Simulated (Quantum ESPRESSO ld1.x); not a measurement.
The numbers below are computed, except where a source is named.
Question: Np18+, 75 electrons, occupied as [Xe] 4f14 5d7 (the NIST ground configuration). Code: ld1.x of Quantum ESPRESSO 7.5. Model: Dirac Kohn-Sham, LDA (Slater exchange, Perdew-Zunger correlation), spin-unpolarised, spherical densities, point nucleus; open shells are shared between the two j in proportion to 2j + 1.

Spin-orbit splittings of the eigenvalues, e(l+1/2) - e(l-1/2), with zeta = 2 splitting/(2l+1) and mean radii in bohr:

| shell | occ. | splitting (eV) | zeta (eV) | <r> j=l-1/2 | <r> j=l+1/2 |
|---|---|---|---|---|---|
| 2p | 6 | 4038 | 2692 | 0.04495 | 0.05532 |
| 3p | 6 | 933.7 | 622.4 | 0.1359 | 0.1546 |
| 3d | 10 | 188.4 | 75.35 | 0.1331 | 0.1386 |
| 4p | 6 | 246.2 | 164.1 | 0.3120 | 0.3486 |
| 4d | 10 | 45.27 | 18.11 | 0.3444 | 0.3552 |
| 4f | 14 | 12.01 | 3.431 | 0.3419 | 0.3471 |
| 5p | 6 | 64.43 | 42.95 | 0.6587 | 0.7258 |
| 5d | 7 | ? | ? | 0.7800 | 0.7994 |
| 6p | 0 | 22.66 | 15.11 | 1.217 | 1.310 |

Estimate the 5d splitting.

Answer: 10.74 eV (zeta = 4.295 eV).

Run time: the calculation behind this needed 1.2 s of wall time on one thread (processor not recorded).
